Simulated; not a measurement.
Results of a calculation; reference values are marked as such.
All-electron atom: Ir V in [Xe] 4f14 5d5 (the NIST ground configuration). Code: a radial shooting solver on a logarithmic mesh with Libxc functionals. Model: Dirac Kohn-Sham, AM05, spin-unpolarised, spherical densities, point nucleus; open shells are shared between the two j in proportion to 2j + 1.

Normalised radial functions P(r) = r R(r) (large component), r in bohr:

```
   r/bohr * 5p1/2, o 4f7/2, + 5d5/2 (the largest magnitude, 1.39, reaches the edge; | marks zero, & curves that meet)
 0.001191                             &
 0.001376                             &
 0.001602                             &
 0.001865                             &
 0.002154                             &
 0.002507                             &
 0.002919                             &*
 0.003398                             &*
 0.003924                             &*
 0.004568                             &*
 0.005318                             &*
 0.006142                             &*
  0.00715                             & *
 0.008324                             & *
 0.009613                             & *
  0.01119                             &  *
  0.01303                             &  *
  0.01505                             &   *
  0.01752                             &   *
  0.02039                             &    *
  0.02355                             o+   *
  0.02742                             o+    *
  0.03192                             o+    *
  0.03686                             o+    *
  0.04291                             o +  *
  0.04996                             |o +*
  0.05769                             |o &
  0.06716                             |&  +
  0.07819                           * | o  +
  0.09102                        *    |  o +
   0.1051                      *      |    o+
   0.1224                     *       |     +o
   0.1425                     *       |    +   o
   0.1645                       *     |  +        o
   0.1915                           * |+             o
    0.223                           + |  *               o
   0.2575                        +    |      *              o
   0.2998                      +      |          *             o
    0.349                     +       |           *              o
   0.4031                     +       |         *                o
   0.4692                       +     |   *                     o
   0.5463                         * + |                       o
   0.6309                  *          | +                  o
   0.7345           *                 |      +         o
    0.855       *                     |           + o
   0.9875       *                     |         o    +
     1.15         *                   |      o         +
    1.338             *               |   o             +
    1.546                  *          |  o            +
    1.799                      *      |o            +
    2.095                         *   |o         +
    2.438                           * o      +
    2.816                            *o    +
    3.278                             &  +
    3.817                             &+
    4.408                             &+
    5.131                             &
    5.974                             &
    6.899                             &
    8.032                             &
```

5p1/2: eigenvalue -111.07 eV, 3 radial nodes at r = 0.0694, 0.206, 0.508 bohr, <r> = 1.05 bohr, 90 % of the charge inside 1.52 bohr. 4f7/2: eigenvalue -108.03 eV, 0 radial nodes, <r> = 0.538 bohr, 90 % of the charge inside 0.873 bohr. 5d5/2: eigenvalue -49.809 eV, 2 radial nodes at r = 0.202, 0.592 bohr, <r> = 1.50 bohr, 90 % of the charge inside 2.23 bohr.

The calculation behind this needed 0.27 s on one thread (processor not recorded).
